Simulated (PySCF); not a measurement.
## Correlation energy of Se²⁸⁺ (selenium, charge +28)

[He] 2s2 2p2, high-spin 3P determinant. All numbers are calculated (PySCF 2.14, scalar relativity by spin-free X2C-1e, in an even-tempered Gaussian basis (17 s from 8.1 bohr⁻², ratio 2.5; 10 p from 11 bohr⁻², ratio 2.5; 5 d from 43 bohr⁻², ratio 2.7; 4 f from 64 bohr⁻², ratio 2.7)). Frozen: nothing; 6 electrons correlated; the 11 highest virtual orbitals of each spin left out.

| level | correlation energy (mhartree) |
| --- | --- |
| CCSD | -247.65 |
| (T) | -0.60 |
| CCSD(T) | -248.25 |

Diagnostics: T1 = 0.00035, D1 = 0.0009, largest double amplitude 0.085.

Spin-orbit coupling is strong in this species (close to jj coupling), so the high-spin LS determinant is a model state, not a physical level.

Cost of the coupled-cluster step: 34 s of wall time on 1 thread of Neoverse-N1 (shared host), for 6 correlated electrons.

At this charge the one-electron X2C treatment keeps the bare 1/r₁₂, with no two-electron picture change or Breit term. That inflates the 1s pair energies well beyond their four-component values; and a scalar Hamiltonian misses the large spin-orbit splitting of the p shells, which matters for ns² → np² pairs.

Spin-orbit coupling is strong in this species, so the high-spin LS determinant is a model state.
